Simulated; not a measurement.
Reactions of CH₅ClO₂Sn (`C[O][SnH]([OH])[Cl]`).

Computed with an electronic-structure code on PBE0-D4/def2-TZVP structures; ΔE is electronic, products minus reactants. CCSD(T)/CBS is the MP2 limit (def2-TZVPP, def2-QZVPP) plus CCSD(T) − MP2 in def2-TZVPP, frozen cores. This one scheme is used for every species. Functionals use def2-TZVPP. Elements past krypton have def2 core potentials. For Br, Sn outer-core shells are correlated without core-valence functions, which leaves a few kJ/mol of doubt a bond. Scalar relativity is left out up to krypton. One conformer a species, not always the lowest.

```json
{"reaction": "`C[O][SnH]([OH])[Cl]` + `O[Si]Br` → `CO[Si]Br` + `[OH][SnH]([OH])[Cl]`", "CCSD(T)/CBS(def2) (eV)": "-0.09"}
{"reaction": "`C[O][SnH]([OH])[Cl]` + CH₄ → `C[O][SnH]([CH3])[OH]` + HCl", "CCSD(T)/CBS(def2) (eV)": "?"}
{"reaction": "`C[O][SnH]([OH])[Cl]` + NH₃ → `[NH2][SnH]([OH])[Cl]` + CH₃OH", "CCSD(T)/CBS(def2) (eV)": "?"}
{"reaction": "`C[O][SnH]([OH])[Cl]` + CH₃SH → `C[O][SnH]([Cl])[S]C` + H₂O", "CCSD(T)/CBS(def2) (eV)": "?"}
{"reaction": "`C[O][SnH]([OH])[Cl]` + H₂ → `C[O][SnH2][OH]` + HCl", "CCSD(T)/CBS(def2) (eV)": "0.91"}
{"reaction": "`C[O][SnH]([OH])[Cl]` + HCl → `C[O][SnH]([Cl])[Cl]` + H₂O", "CCSD(T)/CBS(def2) (eV)": "-0.71"}
{"reaction": "`C[O][SnH]([OH])[Cl]` + H₂O → `[OH][SnH]([OH])[Cl]` + CH₃OH", "CCSD(T)/CBS(def2) (eV)": "0.01"}
{"reaction": "`C[O][SnH]([OH])[Cl]` → HCl + `C[O][Sn][OH]`", "CCSD(T)/CBS(def2) (eV)": "0.53"}
{"reaction": "`C[O][SnH]([OH])[Cl]` + HBr → `[OH][SnH]([Cl])[Br]` + CH₃OH", "CCSD(T)/CBS(def2) (eV)": "-0.81"}
{"reaction": "`C[O][SnH]([OH])[Cl]` + `F[SiH3]` → `[OH][SnH]([Cl])[SiH2]F` + CH₃OH", "CCSD(T)/CBS(def2) (eV)": "0.13"}
```

(1) Fill in the missing values. (Estimate.)

Largest T1 diagnostic: 0.017, for `C[O][Sn][OH]`.

Answers

(1) Computed: `C[O][SnH]([OH])[Cl]` + CH₄ → `C[O][SnH]([CH3])[OH]` + HCl: +1.16 eV; `C[O][SnH]([OH])[Cl]` + NH₃ → `[NH2][SnH]([OH])[Cl]` + CH₃OH: +0.23 eV; `C[O][SnH]([OH])[Cl]` + CH₃SH → `C[O][SnH]([Cl])[S]C` + H₂O: -0.44 eV.

Wall-clock times of runs on species here (2 to 13 atoms): PBE0-D4/def2-TZVPP single point (21 runs), 0.05 to 47 s each on 2 to 4 threads, plus one NVIDIA H100 GPU for 2 of the runs; PBE0-D4/def2-TZVP relaxation (21 runs), 0.15 s to 2.2 min each on 2 to 4 threads, plus one NVIDIA H100 GPU for 4 of the runs. They ran on various AMD EPYC, Arm Neoverse and Intel Xeon processors (where recorded). Some hosts and some GPUs were shared, so the times are rough. The program was a development build.
